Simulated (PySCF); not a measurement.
Ranking problems on computed properties.

Each SMILES stands for a single optimised conformer of the isolated species, non-relativistic unless stated. Electronic properties by PySCF.

Dipoles, sizes and rotational constants follow the conformer. The torsions of the flexible species, by atom-mapped SMILES:
- `[CH3:1][C:2](=[O:3])[c:4]1[n:5][n:6][c:7]([CH3:8])[o:9]1`: C1–C2–C4–N5 0°
- `[CH:1]#[C:2][C@:3]([F:4])([CH2:5][CH3:6])[SiH2:7][SH:8]`: C2–C3–C5–C6 -64°, C2–C3–Si7–S8 38°, H–S8–Si7–C3 -26°
- `[F:1][CH:2]([F:3])[c:4]1[cH:5][cH:6][s:7][cH:8]1`: F1–C2–C4–C5 125°
- `[F:1][CH2:2][C@@:3]1([SiH3:4])[CH2:5][SiH2:6]1`: F1–C2–C3–Si4 63°
- `[CH3:1][O:2][c:3]1[nH:4][cH:5][cH:6][p:7]1`: C1–O2–C3–N4 180°
- `[CH3:1][CH2:2][C:3]1=[CH:4][CH2:5][CH2:6]1`: C1–C2–C3–C4 3°
- `[CH3:1][C:2](=[O:3])[O:4][c:5]1[n:6][cH:7][cH:8][nH:9]1`: C1–C2–O4–C5 180°, C2–O4–C5–N6 180°
- `[CH2:1]=[CH:2][Si@@H:3]([OH:4])[PH2:5]`: C1–C2–Si3–O4 11°, H–O4–Si3–C2 69°, H–P5–Si3–C2 159°, H–P5–Si3–C2 66°
- `[CH2:1]1[CH2:2][CH:3]1[CH:4]1[CH2:5][CH2:6]1`: C2–C3–C4–C5 110°
- `[OH:1][SiH2:2][O:3][C:4]1=[CH:5][C@@H:6]1[F:7]`: O1–Si2–O3–C4 176°, Si2–O3–C4–C5 163°, H–O1–Si2–O3 -13°
- `[CH3:1][O:2][SiH2:3][PH:4][SiH2:5][CH3:6]`: C1–O2–Si3–P4 -42°, O2–Si3–P4–Si5 -168°, Si3–P4–Si5–C6 63°
- `[CH2:1]=[CH:2][CH:3]1[CH2:4][CH2:5][CH2:6]1`: C1–C2–C3–C4 -127°
- `[CH3:1][CH2:2][C@:3]12[CH2:4][C@H:5]1[CH2:6]2`: C1–C2–C3–C4 -91°

Task: Rank by dipole moment, lowest first (CAM-B3LYP/def2-SVPD at GFN2-xTB geometries).
A. `CC(=O)c1nnc(C)o1`
B. `C#CC(C)(C)C`
C. `FC[C@@]1([SiH3])C[SiH2]1`
D. `CC[C@@](F)(C#C)[SiH2]S`
E. `c1c(C(F)F)csc1`
F. `COC1=PC=CN1`

Result: B (0.69 D), D (1.51 D), A (1.69 D), C (2.00 D), F (2.27 D), E (2.45 D).

Task: By how much do the two ends of that ranking differ?

Result: By 1.76 D, between `FC(F)c1ccsc1` and `C#CC(C)(C)C`.

Task: Rank by HOMO energy, highest first (CAM-B3LYP/def2-SVPD at GFN2-xTB geometries).
A. `C=C[Si@@H](O)P`
B. `CCC1=CCC1`
C. `Cl[Si](Cl)(Cl)C`
D. `COc1[nH]ccp1`
E. `CC(=O)OC1=NC=CN1`
F. `C1=CCCCC1`
G. `CC(=O)C1=NN=C(C)O1`
H. `C#CC(C)(C)C`

Result: D (-7.01 eV), E (-7.84 eV), B (-8.12 eV), F (-8.25 eV), A (-8.61 eV), H (-9.09 eV), G (-9.52 eV), C (-10.65 eV).

Task: Rank by electronic spatial extent ⟨r²⟩ about the centre of nuclear charge, highest first (CAM-B3LYP/def2-SVPD at GFN2-xTB geometries).
A. `C#CC(C)(C)C`
B. `C1CC=CCC1`
C. `FC[C@@]1([SiH3])C[SiH2]1`
D. `C#C[C@](F)(CC)[SiH2]S`
E. `CC(=O)OC1=NC=CN1`
F. `C[Si](Cl)(Cl)Cl`
G. `CCC1=CCC1`
H. `C1(C2CC2)CC1`

Result: D (1409 bohr²), E (1234 bohr²), F (1005 bohr²), C (959 bohr²), G (681 bohr²), H (660 bohr²), A (619 bohr²), B (545 bohr²).

Task: Rank by static isotropic polarisability, lowest first (CAM-B3LYP/def2-SVPD at GFN2-xTB geometries).
A. `C#CC(C)(C)C`
B. `CO[SiH2]P[SiH2]C`
C. `C=C[Si@@H](O)P`
D. `FC(F)C1=CSC=C1`
E. `C1(=C[C@@H]1F)O[SiH2]O`

Result: E (64.9 au), A (70.4 au), D (74.6 au), C (81.6 au), B (109.5 au).

Task: Give the two extremes of that set as polarisability volumes in Å³.

Result: `O[SiH2]OC1=C[C@@H]1F`: 9.62 Å³; `CO[SiH2]P[SiH2]C`: 16.22 Å³.

Task: Rank by HOMO–LUMO gap, highest first (CAM-B3LYP/def2-SVPD at GFN2-xTB geometries).
A. `C(=O)(C)c1nnc(o1)C`
B. `C1CC1C1CC1`
C. `C#C[C@](F)(CC)[SiH2]S`
D. `[SiH2](OC1=C[C@@H]1F)O`
E. `C=CC1CCC1`
F. `C1=CCCCC1`
G. `C=C[Si@@H](O)P`
H. `C[Si](Cl)(Cl)Cl`

Result: H (11.27 eV), B (10.28 eV), E (10.10 eV), D (9.74 eV), F (9.63 eV), C (9.32 eV), G (9.09 eV), A (8.39 eV).

Task: Rank by lowest singlet excitation, lowest first (TDDFT CAM-B3LYP/def2-SVPD at GFN2-xTB geometries).
A. `CC[C@]12C[C@H]1C2`
B. `c1c[nH]c(n1)OC(C)=O`
C. `COc1[nH]ccp1`
D. `C=C[Si@@H](O)P`

Result: C (5.44 eV), B (5.67 eV), D (6.13 eV), A (6.87 eV).

Task: Give the two extremes of that set as wavelengths.

Result: `COc1[nH]ccp1`: 228 nm; `CC[C@]12C[C@H]1C2`: 181 nm.

Cost: 16 timed runs behind this (TDDFT CAM-B3LYP/def2-SVPD; inputs of 8 to 17 atoms) took 24 s to 2.3 min of wall time each (median 44 s), on one thread of various Arm Neoverse processors (where recorded). Some hosts were shared with other jobs, which can slow a run.
